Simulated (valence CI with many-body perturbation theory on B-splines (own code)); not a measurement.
Questions on Sg²⁵⁺

Method: configuration interaction combined with many-body perturbation theory (CI+MBPT): three valence electrons over a frozen Dirac-Fock core [Xe] 4f14 5d10, a basis of 8 s, 8 p, 9 d, 9 f, 6 g, 3 h, 2 i functions for each j, with the one-electron correlation potential Σ1 (screened to all orders), the two-electron term Σ2, the three-electron term Σ3, Breit, model QED; selected single and double excitations, second order for the rest (own B-spline code, finite nucleus).

No measured spectrum was set against this ion. As an estimate, terms of the open shell hold to a few per cent of their energy, and close levels can change places; configurations with another count of f electrons can be misplaced by thousands of cm⁻¹. Core correlation moves these levels by up to 13000 cm⁻¹, and in measured spectra 5 to 20 % of such shifts remained as error; rates that hang on mixing are uncertain with them. The start configuration was taken from a lighter ion of the sequence.

Levels are named by their leading jj configuration (3d3/2^4 stands for four electrons in 3d with j = 3/2), which in mixed levels can hold well under half, so a name can repeat and another be missing.

Rates and lifetimes use the calculated energies. Strong lines usually hold to 10 to 20 %, long lifetimes can be off by a factor of two.

Question: What is the ground level?

Answer: (5f5/2 6s^2) J=5/2, composition 98 % 5f6s² ²F°, g = 0.854.

Question: How well does LS coupling describe the low levels?

Answer: Among the lowest 20 levels the leading LS term, summed over configurations, holds 66 % on average. For single configurations the figures are 66 % in LS and 94 % in jj coupling. Terms mix most in the J = 3/2 level at 57806 cm⁻¹, where the leading one holds 40 %.

Question: What is the ionisation energy?

Answer: 613.6 eV.

Question: Name the longest-lived excited levels whose lifetime is computed, and their main decay.

Answer: (5f5/2^2 6s) J=7/2 at 4929 cm⁻¹ lives 548 ms, mostly by E1 to (5f5/2 6s^2) J=5/2; (5f5/2^2 6s) J=1/2 at 59227 cm⁻¹ lives 205 ms, mostly by M1 to (5f5/2^2 6s) J=3/2; (5f5/2^2 6s) J=9/2 at 13184 cm⁻¹ lives 72.1 ms, mostly by M1 to (5f5/2^2 6s) J=7/2.

Question: Where does the other parity begin?

Answer: At (5f5/2^2 6s) J=7/2, 4929 cm⁻¹.

The run behind this took 3 min of wall time on one thread of Arm Neoverse V1. The host was shared with other jobs.
